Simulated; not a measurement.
All-electron atom: Fr14+ in [Xe] 4f14 5d5.

Method: scalar-relativistic Kohn-Sham, SCAN, spin-unpolarised, spherical densities, finite nucleus; meta-GGA in the generalised Kohn-Sham scheme; Fermi nuclear charge, rms radius 5.6951 fm; computed with a radial shooting solver on a logarithmic mesh with Libxc functionals.

Energy parts (eV):
total: -658270.78
kinetic: 757498.00
electron-nucleus: -1634426.01
Hartree: 230081.85
exchange-correlation: -11424.62

Orbitals (lengths in bohr, moments of r in powers of bohr; r(max) is where P^2 peaks):
orbital  occ.  eigenvalue (eV)    r(max)       <r^4>
1s          2        -101684.1  0.008953   2.626e-07
2s          2        -18847.67   0.05249  0.00003687
2p          6        -15973.99   0.04426  0.00003195
3s          2        -4855.840    0.1481    0.001306
3p          6        -4041.907    0.1495    0.001504
3d         10        -3271.840    0.1222    0.001160
4s          2        -1372.553    0.3314     0.02718
4p          6        -1104.592    0.3513     0.03683
4d         10        -812.7840    0.3554     0.04738
4f         14        -497.2381    0.3136     0.06025
5s          2        -465.0976    0.6965      0.4962
5p          6        -381.8888    0.7676      0.7499
5d          5        -285.5425    0.8594       1.303

The highest occupied level is 5d at -285.54 eV. The electron density at the nucleus is 4.456e+06 e/bohr^3 (large components only).

Timing: the calculation behind this took 3.7 s of wall time on one thread (processor not recorded).
